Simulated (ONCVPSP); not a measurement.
## protactinium: one change to an ONCV potential, before and after

```
Element                 : protactinium
Generator               : ONCVPSP 4.0.1
Type                    : optimised norm-conserving Vanderbilt (ONCV)
Functional              : PBE
Relativity              : scalar-relativistic
Frozen core             : [Xe] 4f14 5d10
Valence charge          : 13
Reference configuration : 5f2 6s2 6p6 6d1 7s2
Partial waves           : 6s+7s: rc 2.45 bohr, ncon 4, nbas 8, qcut 4.4 1/bohr, 3 projectors, debl 1.1 Ha; 6p: rc 2.05 bohr, ncon 4, nbas 7, qcut 3.8 1/bohr, 2 projectors, debl 2.5 Ha; 6d: rc 4.00 bohr, ncon 4, nbas 9, qcut 4.7 1/bohr, 2 projectors, debl 0.7 Ha; 5f: rc 1.65 bohr, ncon 3, nbas 7, qcut 8.6 1/bohr, 2 projectors, debl 4 Ha
Local potential         : polynomial inside 1.60 bohr (lpopt 5, dvloc0 0 Ha)
Core correction         : none
```

Change: local potential polynomial inside 1.05 bohr (lpopt 5, dvloc0 4 Ha).

Cutoffs: the cutoffs (Ha) at which the residual kinetic energy of the hardest occupied pseudo-wave falls to 1 and 0.1 mHa per electron; they do not see the model core or the augmentation charge, which bear on the density cutoff. Errors are all-electron minus pseudo energies relative to the spin-unpolarised reference configuration.

Q: What does the change do?

A: The potential gets neither clearly harder nor softer (32 Ha and 36 Ha → 32 Ha and 36 Ha); a bound ghost appears in p, s, which as a rule spoils a file; the lowest positive-energy flag moves from s at 74.3 eV to d at 23.0 eV; of the 3 tests that both files solve, the error grows in 0 and shrinks in 1 by more than 15 % and 0.3 meV (median size 9.9 → 9.9 meV); the range in which the p phases agree widens (upper end 3.0 → at the end of the scan). In the separable form a ghost depends on how the local part lies against the semilocal potential of the channel, so the choice of the local part can create or remove one.

| quantity | base | changed |
| --- | --- | --- |
| cutoff, loose | 32 Ha | 32 Ha |
| cutoff, tight | 36 Ha | 36 Ha |
| bound ghosts | none | s, p |
| GHOST(+) flags under 300 eV | s at 74.3 eV, p at 123.0 eV | d at 23.0 eV |
| tests with a reliable result | 3 of 4 | 3 of 4 |
| error for 5f2 6s2 6p6 6d1 7s1, meV [ΔE 6.59 eV] | -3.9 | -3.9 |
| error for 5f2 6s2 6p6 6d1 7s0, meV [ΔE 18.41 eV] | -9.9 | -9.9 |
| error for 5f1 6s2 6p6 6d2 7s1, meV [ΔE 8.05 eV] | +64 | +54 |
| s: phases at 2.49 bohr within 0.05 rad from the reference energy up to (Ha; the scan ends near 5) | n/a | to the end of the scan |
| p: phases at 2.08 bohr within 0.05 rad from the reference energy up to (Ha; the scan ends near 5) | 3.0 | to the end of the scan |
| d: phases at 4.06 bohr within 0.05 rad from the reference energy up to (Ha; the scan ends near 5) | 2.1 | 2.4 |
| f: phases at 1.68 bohr within 0.05 rad from the reference energy up to (Ha; the scan ends near 5) | to the end of the scan | to the end of the scan |

 A true bound ghost makes a file unfit for plane-wave use even where its test errors are small: the radial tests pick states by their node count and pass the ghost by.

Of two timed runs behind this, the shorter took 7.8 s of wall time and the longer 8.5 s, on one thread (processor not recorded).
